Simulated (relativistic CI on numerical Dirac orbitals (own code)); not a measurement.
Inner-shell lines of Pa⁷¹⁺

Computed by Dirac-Coulomb-Breit CI, KLI orbitals optimised for each configuration, model QED (radiative potential, 1s self-energy scaled to tabulated hydrogen-like ionisation energies), unscaled Slater integrals (own radial code, finite nucleus).

Configurations in the expansion (outside the closed core 2s2 2p6 3s2 3p6): 1s2 3d2, 1s 3d2 4p. Levels of other configurations are missing.

The table holds the strongest lines. The upper levels have an inner-shell vacancy. Auger decay, open to those above the ionisation limit, is not computed, and radiative decays to configurations outside the model are missing too. Absolute energies can be off by a few tenths of a per cent, so close lines can change order. LS names give the leading component, which can be well under half, for lower levels too. Brackets number the levels in order of energy.

```csv
λ (Å),Upper,Lower,A (s⁻¹),gA (s⁻¹)
0.109599,1s 3d2 4p 3G°_3 [10],1s2 3d2 3F_2 [1],1.87e+15,1.31e+16
0.10959,1s 3d2 4p 3F°_2 [11],1s2 3d2 3F_2 [1],1.86e+15,9.28e+15
0.109588,1s 3d2 4p 3G°_5 [20],1s2 3d2 1G_4 [5],1.83e+15,2.02e+16
0.109586,1s 3d2 4p 5G°_4 [16],1s2 3d2 3F_3 [3],1.83e+15,1.65e+16
0.109583,1s 3d2 4p 3F°_3 [17],1s2 3d2 3F_3 [3],1.65e+15,1.16e+16
0.109583,1s 3d2 4p 3D°_3 [22],1s2 3d2 3P_2 [4],1.74e+15,1.22e+16
0.109582,1s 3d2 4p 3F°_4 [25],1s2 3d2 1G_4 [5],1.73e+15,1.55e+16
0.10958,1s 3d2 4p 5D°_2 [28],1s2 3d2 3P_1 [6],1.60e+15,7.98e+15
0.109579,1s 3d2 4p 3D°_2 [18],1s2 3d2 3F_3 [3],1.71e+15,8.57e+15
0.109576,1s 3d2 4p 3G°_3 [29],1s2 3d2 1G_4 [5],1.79e+15,1.25e+16
0.109574,1s 3d2 4p 3G°_5 [42],1s2 3d2 3F_4 [7],1.84e+15,2.02e+16
0.109573,1s 3d2 4p 5D°_4 [43],1s2 3d2 3F_4 [7],1.64e+15,1.48e+16
0.109573,1s 3d2 4p 3D°_3 [46],1s2 3d2 1D_2 [8],1.87e+15,1.31e+16
0.109572,1s 3d2 4p 3P°_2 [47],1s2 3d2 1D_2 [8],1.73e+15,8.64e+15
0.10957,1s 3d2 4p 3D°_3 [44],1s2 3d2 3F_4 [7],1.84e+15,1.29e+16
0.109226,1s 3d2 4p 3P°_1 [41],1s2 3d2 3P_0 [2],4.09e+15,1.23e+16
0.109226,1s 3d2 4p 3F°_2 [38],1s2 3d2 3F_2 [1],2.96e+15,1.48e+16
0.109224,1s 3d2 4p 3G°_3 [39],1s2 3d2 3F_2 [1],3.59e+15,2.51e+16
0.10922,1s 3d2 4p 3D°_3 [68],1s2 3d2 3P_2 [4],3.15e+15,2.21e+16
0.109219,1s 3d2 4p 3D°_2 [75],1s2 3d2 3P_1 [6],3.62e+15,1.81e+16
0.109219,1s 3d2 4p 3D°_2 [57],1s2 3d2 3F_3 [3],3.32e+15,1.66e+16
0.109219,1s 3d2 4p 3G°_4 [58],1s2 3d2 3F_3 [3],3.02e+15,2.72e+16
0.109219,1s 3d2 4p 1D°_2 [70],1s2 3d2 3P_2 [4],2.16e+15,1.08e+16
0.109219,1s 3d2 4p 1G°_4 [74],1s2 3d2 1G_4 [5],2.92e+15,2.63e+16
0.109218,1s 3d2 4p 3F°_3 [59],1s2 3d2 3F_3 [3],3.34e+15,2.34e+16
0.109215,1s 3d2 4p 1H°_5 [77],1s2 3d2 1G_4 [5],3.63e+15,3.99e+16
0.109215,1s 3d2 4p 1F°_3 [78],1s2 3d2 1G_4 [5],3.42e+15,2.40e+16
0.109214,1s 3d2 4p 3P°_1 [80],1s2 3d2 3P_1 [6],2.57e+15,7.72e+15
0.10921,1s 3d2 4p 3F°_4 [86],1s2 3d2 3F_4 [7],4.05e+15,3.65e+16
0.10921,1s 3d2 4p 3D°_3 [95],1s2 3d2 1D_2 [8],3.79e+15,2.65e+16
0.10921,1s 3d2 4p 3G°_5 [87],1s2 3d2 3F_4 [7],3.83e+15,4.21e+16
0.109208,1s 3d2 4p 1P°_1 [99],1s2 3d2 1S_0 [9],4.12e+15,1.23e+16
0.109208,1s 3d2 4p 3D°_3 [89],1s2 3d2 3F_4 [7],2.64e+15,1.85e+16
0.109207,1s 3d2 4p 1P°_1 [96],1s2 3d2 1D_2 [8],2.84e+15,8.52e+15
0.109206,1s 3d2 4p 1D°_2 [97],1s2 3d2 1D_2 [8],3.56e+15,1.78e+16
```

Timing: the calculation behind this took 0.21 s of wall time on one thread (processor not recorded).
